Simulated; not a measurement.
Np III, configuration [Rn] 5f5. Calculated with a radial shooting solver on a logarithmic mesh with Libxc functionals: Dirac Kohn-Sham, PBE, spin-unpolarised, spherical densities, point nucleus; open shells are shared between the two j in proportion to 2j + 1; speed of light set to 685.18 atomic units (5 times the physical value, a model run).

Unscreened Slater integrals over Kohn-Sham orbitals (hartree). Large and small components are both included. Empty in this configuration: 6d3/2.

F0(5f7/2,5f7/2): 0.70187
F2(5f7/2,5f7/2): 0.34543
F4(5f7/2,5f7/2): 0.22401
F6(5f7/2,5f7/2): 0.16387
F0(5f7/2,5f5/2): 0.70224
F2(5f7/2,5f5/2): 0.34563
F4(5f7/2,5f5/2): 0.22415
G2(5f7/2,5f5/2): 0.34562
G4(5f7/2,5f5/2): 0.22414
G6(5f7/2,5f5/2): 0.16397
F0(5f7/2,6p3/2): 0.54174
F2(5f7/2,6p3/2): 0.23276
G2(5f7/2,6p3/2): 0.14796
G4(5f7/2,6p3/2): 0.10969
F0(5f7/2,6p1/2): 0.54348
G4(5f7/2,6p1/2): 0.11075
F0(5f7/2,6d3/2): 0.40790
F2(5f7/2,6d3/2): 0.13355
G3(5f7/2,6d3/2): 0.058027
G5(5f7/2,6d3/2): 0.043670
F0(5f5/2,5f5/2): 0.70261
F2(5f5/2,5f5/2): 0.34583
F4(5f5/2,5f5/2): 0.22429
F0(5f5/2,6p3/2): 0.54190
F2(5f5/2,6p3/2): 0.23268
G2(5f5/2,6p3/2): 0.14773
G4(5f5/2,6p3/2): 0.10955
F0(5f5/2,6p1/2): 0.54364
G2(5f5/2,6p1/2): 0.14928
F0(5f5/2,6d3/2): 0.40797
F2(5f5/2,6d3/2): 0.13343
G1(5f5/2,6d3/2): 0.077207
G3(5f5/2,6d3/2): 0.057891
F0(6p3/2,6p3/2): 0.47569
F2(6p3/2,6p3/2): 0.26094
F0(6p3/2,6p1/2): 0.47671
G2(6p3/2,6p1/2): 0.26148
F0(6p3/2,6d3/2): 0.38176
F2(6p3/2,6d3/2): 0.18659
G1(6p3/2,6d3/2): 0.21316
G3(6p3/2,6d3/2): 0.13308
F0(6p1/2,6p1/2): 0.47774
F0(6p1/2,6d3/2): 0.38222
G1(6p1/2,6d3/2): 0.21199
F0(6d3/2,6d3/2): 0.33123
F2(6d3/2,6d3/2): 0.17639

Time and hardware: the run behind this took 0.26 s (wall time) on one thread (processor not recorded).
